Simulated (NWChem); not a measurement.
# C₃H₄F₂O; SMILES F[C@H]1[C@H](F)C1O

```xyz
10

O      1.4128    -1.2625     0.1775
C      0.7622    -0.2047    -0.4428
C     -0.7565    -0.2207    -0.4406
F     -1.4175    -1.2308     0.1896
C     -0.0268     0.7860     0.3944
F     -0.0634     2.1105     0.0536
H      2.2308    -0.9091     0.5741
H      1.2099     0.2008    -1.3750
H     -1.2616     0.1325    -1.3577
H     -0.0264     0.5951     1.4835
```
Atoms are numbered in this order, from 1.

Program: NWChem. Medium grid unless said otherwise, to which SCAN and Minnesota functionals are sensitive. Geometry: optimised at PBE-D3(BJ)/def2-SVP. Total energies of different functionals are on different scales.

| level | energy (Ha) | highest occupied level (eV) | orbital gap (eV) | dipole (D) |
|---|---|---|---|---|
| B3LYP/def2-SVP | -391.2660 | (withheld) | (withheld) | 1.85 |
| PBE/def2-SVP | -390.8572 | -6.00 | 6.05 | 1.77 |
| M06-L/def2-SVP | -391.2197 | -6.47 | 6.92 | 1.85 |
| N12/def2-SVP | -391.1630 | -6.08 | 6.18 | 1.85 |
| M05-2X/def2-SVP | -391.2124 | -9.28 | 11.53 | 1.96 |
| BHandHLYP/def2-SVP | -391.0794 | -9.25 | 11.29 | 1.98 |
| LDA (Slater exchange, VWN5)/def2-SVP | -388.4140 | -6.14 | 5.98 | 1.84 |

Question: Fill in the missing entries.

Answer: 
- B3LYP/def2-SVP, highest occupied level (eV): -7.41
- B3LYP/def2-SVP, orbital gap (eV): 8.20
